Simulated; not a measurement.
Species: Fm28+. Configuration: [Xe] 4f14 5d4. Method: scalar-relativistic Kohn-Sham, PBE, spin-unpolarised, spherical densities, point nucleus; computed with a radial shooting solver on a logarithmic mesh with Libxc functionals.

Normalised radial functions P(r) = r R(r), r in bohr:

r,4s,4d,4f
0.002131,0.5572,0.0007,0.0000
0.003179,0.6258,0.0019,0.0000
0.004705,0.6371,0.0051,0.0000
0.007019,0.5344,0.0143,0.0002
0.01039,0.2595,0.0383,0.0007
0.0155,-0.2173,0.0999,0.0030
0.02293,-0.7422,0.2381,0.0116
0.03421,-0.9328,0.5161,0.0425
0.05063,-0.3020,0.9235,0.1372
0.07554,0.9563,1.2377,0.3909
0.1118,1.2433,0.8745,0.8927
0.1668,-0.5581,-0.5184,1.5741
0.2468,-2.2191,-1.8746,1.9334
0.3682,-1.5490,-1.7338,1.5079
0.5449,-0.3609,-0.6660,0.6603
0.8129,-0.0212,-0.0861,0.1236
1.203,-0.0002,-0.0027,0.0071
1.795,0.0000,0.0000,0.0001

4s: eigenvalue -2661.0 eV, 3 radial nodes at r = 0.0131, 0.0561, 0.152 bohr, <r> = 0.278 bohr, 90 % of the charge inside 0.397 bohr. 4d: eigenvalue -1745.9 eV, 1 radial node at r = 0.147 bohr, <r> = 0.312 bohr, 90 % of the charge inside 0.459 bohr. 4f: eigenvalue -1317.1 eV, 0 radial nodes, <r> = 0.299 bohr, 90 % of the charge inside 0.457 bohr.

Timing: the run behind this took 0.15 s on one thread (processor not recorded).
